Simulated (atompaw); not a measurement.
# An all-electron radial function and its pseudo partner (Cm (Z = 96))

Columns: radius, all-electron u(r) and pseudo u(r) of the 5f shell (level -6.18 eV) of curium in the configuration [Xe] 4f14 5d10 5f7 6s2 6p6 6d2 7s1 7p0; LDA (PW92), scalar-relativistic, PAW (atompaw) scheme, atompaw 4.2.0.5.

| r (bohr) | all-electron | pseudo |
| --- | --- | --- |
| 0.115 | -0.2653 | 0.0004 |
| 0.231 | -0.4926 | 0.0062 |
| 0.346 | -0.2073 | 0.0289 |
| 0.462 | 0.2364 | 0.0819 |
| 0.577 | 0.6002 | 0.1716 |
| 0.692 | 0.8296 | 0.2954 |
| 0.808 | 0.9416 | 0.4399 |
| 0.923 | 0.9696 | 0.5796 |
| 1.038 | 0.9462 | 0.6914 |
| 1.154 | 0.8935 | 0.7578 |
| 1.269 | 0.8271 | 0.7718 |
| 1.385 | 0.7552 | 0.7411 |
| 1.500 | 0.6844 | 0.6834 |
| 1.615 | 0.6169 | 0.6171 |
| 1.731 | 0.5538 | 0.5538 |
| 1.846 | 0.4966 | 0.4966 |
| 1.962 | 0.4446 | 0.4446 |
| 2.077 | 0.3983 | 0.3983 |
| 2.192 | 0.3568 | 0.3568 |
| 2.308 | 0.3196 | 0.3196 |
| 2.423 | 0.2868 | 0.2868 |
| 2.538 | 0.2575 | 0.2575 |
| 2.654 | 0.2313 | 0.2313 |
| 2.769 | 0.2082 | 0.2082 |
| 2.885 | 0.1874 | 0.1874 |
| 3.000 | 0.1691 | 0.1691 |

Task: How many radial nodes do the two functions have?

Result: The all-electron 5f function has n − l − 1 = 1; the pseudo-wave has 0, since the states of the same l below it are removed with the core.

Task: At about which radius was the pseudo-wave matched?

Result: 1.70 bohr, where the columns begin to agree (steps of 0.12 bohr).

Task: Where does each function peak?

Result: Outermost all-electron maximum near 0.92 bohr, pseudo maximum near 1.27 bohr (to the table’s step).

Task: Is the pseudo-wave norm-conserving?

Result: No, it belongs to a PAW set: the norm inside the radius is not constrained, and the difference is carried by the augmentation charge.

The atompaw run behind this needed 9.6 s (wall time) on one thread (processor not recorded).
